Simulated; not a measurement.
Reactions of CH$_{2}$BCl$_{2}$F (`FB(Cl)CCl`).

Calculated with an electronic-structure code (gas phase, PBE0-D4/def2-TZVP geometries, no zero-point term in ΔE). CCSD(T)/CBS is the MP2 limit (def2-TZVPP, def2-QZVPP) plus CCSD(T) − MP2 in def2-TZVPP, frozen cores. This one scheme is used for every species, atoms too. Functionals use def2-TZVPP. Open shells (•) are unrestricted, without spin–orbit coupling. Spin–orbit coupling would lower the free atoms: a little for B, C, Cl, F. Bonds to Se are less sure, by a few kJ/mol each and by 10 to 20 or more in all where they break to atoms, as the def2 sets lack core-valence functions. Scalar relativity is left out up to krypton. Each species was taken in one conformer, which may not be the lowest.

```
                                        reaction  HF/CBS(def2) (kcal/mol)  PBE-D4 (kcal/mol)  B2PLYP (kcal/mol)  CCSD(T)/CBS(def2) (kcal/mol)
       `FB(Cl)CCl` → B• + C• + 2 Cl• + F• + 2 H•                    483.2              662.7              634.9                         640.0
    `FB(Cl)CCl` → `FB(Cl)Cl` + `[CH2]` (triplet)                     44.9               81.2               77.0                          79.7
      `FB(Cl)CCl` + SiH₄ → `FB(Cl)C[SiH3]` + HCl                    -19.1              -20.3              -20.2                         -21.6
   `FB(Cl)CCl` + `N=C=O` → `O=C=NB(F)Cl` + `CCl`                    -28.1              -23.2              -25.1                         -23.7
           `FB(Cl)CCl` + H–F → `FB(F)Cl` + `CCl`                    -39.8              -32.1              -35.3                         -32.3
            `FB(Cl)CCl` + CH₄ → `CB(F)CCl` + HCl                     20.1               20.3               20.5                          19.5
  `FB(Cl)CCl` + `C[SeH]` → `C[Se]B(F)Cl` + `CCl`                    -13.3              -16.7              -15.7                         -16.5
       `FB(Cl)CCl` + `CCO` → `CCOB(F)Cl` + `CCl`                    -37.0              -32.3              -34.7                         -34.0
`FB(Cl)CCl` + `[SiH3]S` → `FB(CCl)[SiH2]S` + HCl                     31.1               23.4               27.5                          25.3
           `FB(Cl)CCl` + H₂S → `FB(S)Cl` + `CCl`                    -15.5              -16.9              -16.4                         -15.6
```

Largest T1 diagnostic: 0.018, for `N=C=O`.

Wall times of runs on species here (2 to 11 atoms): PBE-D4/def2-TZVPP single point (21 runs), 0.2 to 4.3 s each; PBE0-D4/def2-TZVPP single point (21 runs), 0.15 to 8.1 s each; CCSD(T)/def2-QZVPP single point (9 runs), 0.75 to 33 s each; PBE0-D4/def2-TZVP relaxation (21 runs), 0.6 to 94 s each; MP2/def2-QZVPP single point (12 runs), 4.9 to 29 s each; PBE0-D4/def2-TZVP vibrational analysis (18 runs), 1.2 s to 3.2 min each. They ran on 2 to 4 threads of various AMD EPYC, Arm Neoverse and Intel Xeon processors (where recorded). Some hosts were shared, and the program was a development build.
